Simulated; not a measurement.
Relaxation of CH4AlFS (8 atoms, charge 0, multiplicity 1), to a largest force component of 0.015 eV/Å in at most 40 steps.

Level of theory: RKS PBE0/6-31G.

```xyz
8
Properties=species:S:1:pos:R:3
F -2.163 0.624 -1.359
Al -0.568 1.102 -0.787
C 0.448 -0.185 0.300
S 1.983 -0.622 -0.427
H 0.063 2.521 -1.167
H -0.181 -1.112 0.471
H 0.657 0.252 1.346
H 2.368 -1.489 0.572
```

Problem. Where does it end, and by what steps?

Solution. The forces met the threshold. The force dipped under the threshold on the way, but the program's further checks kept it going. Limits of this set-up: no polarisation functions. After 12 steps the energy has fallen by 0.338 eV; H8 moved furthest, 0.25 Å.

```csv
step,energy less start (eV),largest force component (eV/Å),accepted
0,0.0000,2.887,yes
1,-0.2556,1.381,yes
2,-0.3095,0.554,yes
3,-0.2714,0.514,no
4,-0.3334,0.057,yes
5,-0.3357,0.046,yes
6,-0.3364,0.031,yes
7,-0.3375,0.027,yes
8,-0.3373,0.129,no
9,-0.3378,0.009,yes
10,-0.3379,0.024,yes
11,-0.3378,0.022,no
12,-0.3379,0.003,yes
```

```xyz
8
Properties=species:S:1:pos:R:3
F -2.109 0.679 -1.308
Al -0.531 1.090 -0.782
C 0.370 -0.172 0.437
S 2.072 -0.464 -0.338
H 0.067 2.455 -1.345
H -0.181 -1.116 0.476
H 0.494 0.214 1.453
H 2.425 -1.597 0.358
```

Whether the end is a true minimum wasn't checked by a vibrational analysis.

Run time: 39 s on 1 thread of Intel(R) Xeon(R) Platinum 8259CL CPU @ 2.50GHz (Skylake/Cascade Lake) (shared host), peak memory 0.17 GiB.
